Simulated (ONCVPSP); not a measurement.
Pseudopotential generation for caesium (Cs): ONCV, BLYP, scalar-relativistic.

caesium (Cs), optimised norm-conserving Vanderbilt (ONCV), made with ONCVPSP 4.0.1 (BLYP, scalar-relativistic). Core [Kr] 4d10, reference 5s2 5p6 5d0.5 6s0.5. Waves: 5s+6s: rc 2.65 bohr, ncon 4, nbas 8, qcut 5.5 1/bohr, 2 projectors; 5p: rc 2.05 bohr, ncon 4, nbas 9, qcut 4.7 1/bohr, 2 projectors, debl 0.9 Ha; 5d: rc 4.00 bohr, ncon 5, nbas 7, qcut 2.5 1/bohr, 1 projector. Local part: polynomial inside 2.05 bohr (lpopt 5, dvloc0 6 Ha). Core correction: Teter function, fcfact 5.75, rcfact 1.65.

All-electron outer shells of the reference configuration (BLYP, scalar-relativistic, ld1.x):

```
shell  level (eV)  outermost node (bohr)  outermost maximum (bohr)
   4d      -74.05                   0.33                      0.72
   5s      -26.59                   0.82                      1.54
   5p      -13.35                   0.89                      1.79
   6s       -2.12                   2.11                      4.62
   5d       -0.40                   1.06                      3.64
```

Question: Does the generator finish with these settings?

Answer: Yes, a potential is produced and its reference levels are reproduced.

Question: Estimate the cutoffs (Ha) at which the residual kinetic energy of the hardest occupied pseudo-wave falls to 1 and 0.1 mHa per electron.

Answer: 9.3 Ha and 18 Ha.

Question: Does the potential have ghost states?

Answer: No bound ghost flagged; GHOST(+) flagged for s at 551.5 eV.

Its largest configuration-test error is +0.3 meV (5s2 5p6 5d0 6s1). 2 of 4 tests not solved or not reliable.

The ONCVPSP run behind this took 4.9 s of wall time on one thread (processor not recorded).
